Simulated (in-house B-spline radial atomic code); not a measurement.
Ionising Rn VII (Rn6+) with different functionals

Computed with a B-spline radial code for spherical atoms: four-component Dirac-Coulomb Hamiltonian, Fermi nucleus of rms radius 5.6915 fm, spin-restricted, spherical fractional occupations for the functionals. The ionisation energy is the difference of two self-consistent energies, [Xe] 4f14 5d10 6s2 → [Xe] 4f14 5d10 6s1, without Breit or QED terms; ε is the level of the shell that loses the electron (mean over j).

Hybrids are left out here: with spherical fractional occupations of an open shell their exact exchange keeps a self-interaction that integer-occupation calculations don't have.

| method | rung | ΔSCF (eV) | -ε(6s) (eV) |
| --- | --- | --- | --- |
| LDA VWN5 | LDA | 92.24 | 85.64 |
| relativistic LDA | LDA | 92.04 | 85.45 |
| LDA PW92 | LDA | 92.24 | 85.63 |
| LDA exchange-only | LDA | 90.65 | 84.05 |
| PBE | GGA | 91.63 | 85.05 |
| PBEsol | GGA | ? | ? |
| BLYP | GGA | 91.74 | 85.11 |
| RPBE | GGA | 91.41 | 84.85 |
| PW91 | GGA | ? | ? |
| BP86 | GGA | 91.79 | 85.24 |
| AM05 | GGA | 91.72 | 85.17 |
| OLYP | GGA | 91.43 | 84.88 |

(1) What does PW91 give?

(2) What does PBEsol give?

(3) How do they compare with the NIST value?

Answers

(1) ΔSCF 91.77 eV, and -ε(6s) = 85.19 eV.

(2) ΔSCF 91.70 eV, and -ε(6s) = 85.15 eV.

(3) NIST lists 88 eV ± 2 (tabulated theory, ground level to ground level). Errors run from +2.65 to +4.24 eV. The correlated functionals all miss on the same side by more than they spread, so the cause is common to them (Breit-QED terms, spin polarisation, or a listed next ion that isn't the cheapest removal here) and closeness doesn't rank the functionals.

Run times: 12 timed runs behind this took 3.3 to 3.9 s of wall time each (median 3.5 s), on one thread (processor not recorded).
